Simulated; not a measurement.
Values are calculated unless marked as measured or tabulated.
The tellurium ion Te+, 51 electrons, occupied as [Kr] 4d10 5s2 5p3. Level of theory: scalar-relativistic Kohn-Sham, BLYP, spin-polarised, spherical densities, finite nucleus; open shells are filled with parallel spins first (spin-orbit coupling, left out, can overturn this in heavy ions); Fermi nuclear charge, rms radius 4.7423 fm (a radial shooting solver on a logarithmic mesh with Libxc functionals).

Local quantities along the radius. ELF = 1/(1 + alpha^2) is the electron localisation function; alpha = (tau - tau_W)/tau_unif compares the Pauli kinetic energy density with that of the uniform gas (summed over spins); s = |grad rho|/(2 (3 pi^2)^(1/3) rho^(4/3)) is the reduced gradient; -r V(r) is the screened charge that the Kohn-Sham potential of spin up presents (atomic units); r v_xc is r times the local exchange-correlation potential of spin up (hartree bohr). tau is taken from the large components.

r (bohr)     ELF    alpha       s  -r V(r)   r v_xc
0.0009677  0.999  0.02342  0.7932    51.80  -0.1004
0.001127   0.999  0.02332  0.7367    51.75  -0.1061
0.001312   0.999  0.02337  0.6886    51.70  -0.1129
0.001527   0.999  0.02360  0.6479    51.64  -0.1212
0.001792   0.999  0.02405  0.6122    51.57  -0.1315
0.002086   0.999  0.02472  0.5843    51.49  -0.1430
0.002428   0.999  0.02566  0.5616    51.39  -0.1563
0.002827   0.999  0.02693  0.5437    51.28  -0.1714
0.003291   0.999  0.02861  0.5303    51.16  -0.1886
0.003831   0.999  0.03081  0.5210    51.01  -0.2079
0.00446    0.999  0.03371  0.5157    50.84  -0.2294
0.005234   0.999  0.03775  0.5143    50.63  -0.2543
0.006093   0.998  0.04290  0.5171    50.41  -0.2801
0.007094   0.998  0.04985  0.5239    50.14  -0.3078
0.008258   0.996  0.05942  0.5351    49.84  -0.3370
0.009614   0.995  0.07289  0.5509    49.48  -0.3672
0.01119    0.992  0.09234  0.5717    49.09  -0.3978
0.01303    0.986   0.1212  0.5976    48.63  -0.4278
0.01529    0.972   0.1684  0.6303    48.08  -0.4575
0.0178     0.946   0.2397  0.6650    47.49  -0.4828
0.02072    0.889   0.3535  0.6994    46.83  -0.5041
0.02412    0.778   0.5337  0.7247    46.08  -0.5209
0.02808    0.609   0.8012  0.7249    45.24  -0.5339
0.03269    0.437    1.135  0.6785    44.30  -0.5448
0.03806    0.335    1.410  0.5740    43.26  -0.5584
0.04466    0.326    1.437  0.4304    42.06  -0.5874
0.052      0.410    1.200  0.3230    40.81  -0.6431
0.06053    0.553   0.8992  0.2824    39.45  -0.7199
0.07047    0.683   0.6815  0.3029    37.98  -0.7955
0.08204    0.748   0.5798  0.3613    36.37  -0.8542
0.09551    0.739   0.5942  0.4365    34.64  -0.8889
0.1112     0.640   0.7499  0.5039    32.80  -0.8983
0.1305     0.453    1.098  0.5169    30.76  -0.8894
0.1519     0.329    1.429  0.4229    28.72  -0.8856
0.1768     0.353    1.354  0.2777    26.63  -0.9322
0.2059     0.514   0.9727  0.2152    24.54   -1.045
0.2397     0.685   0.6789  0.2620    22.42   -1.150
0.279      0.762   0.5589  0.3745    20.31   -1.198
0.3248     0.734   0.6013  0.5258    18.25   -1.174
0.3811     0.531   0.9404  0.6866    16.16   -1.083
0.4437     0.249    1.736  0.6775    14.24  -0.9807
0.5166     0.205    1.969  0.3754    12.39  -0.9352
0.6014     0.444    1.119  0.1903    10.75   -1.082
0.7001     0.705   0.6467  0.2541    9.164   -1.216
0.815      0.768   0.5503  0.3976    7.656   -1.247
0.9488     0.713   0.6349  0.5592    6.326   -1.202
1.113      0.551   0.9027  0.7258    5.163   -1.107
1.296      0.364    1.322  0.8247    4.280   -1.013
1.509      0.287    1.577  0.7977    3.592  -0.9561
1.757      0.381    1.274  0.7125    3.087  -0.9617
2.045      0.603   0.8119  0.7237    2.703  -0.9826
2.381      0.759   0.5632  0.8733    2.377  -0.9576
2.772      0.793   0.5102   1.155    2.100  -0.8822
3.252      0.729   0.6096   1.634    1.858  -0.7637
3.786      0.562   0.8823   2.384    1.671  -0.6354
4.408      0.310    1.493   3.674    1.522  -0.5103
5.132      0.104    2.938   6.052    1.397  -0.3945
5.974      0.021    6.801   10.78    1.299  -0.2988
6.955      0.003    18.97   21.06    1.230  -0.2296
8.096      0.000    65.83   45.90    1.175  -0.1752

On this mesh the ELF has minima near r = 0.045, 0.15, 0.52, 1.5 bohr, which separate the shells, and maxima near 0.0011 (1.00), 0.082 (0.75), 0.28 (0.76), 0.81 (0.77), 2.8 (0.79).

Run time: the calculation behind this took 0.33 s of wall time on one thread of Intel Xeon Platinum 8488C. The host was shared, so the time is rough.
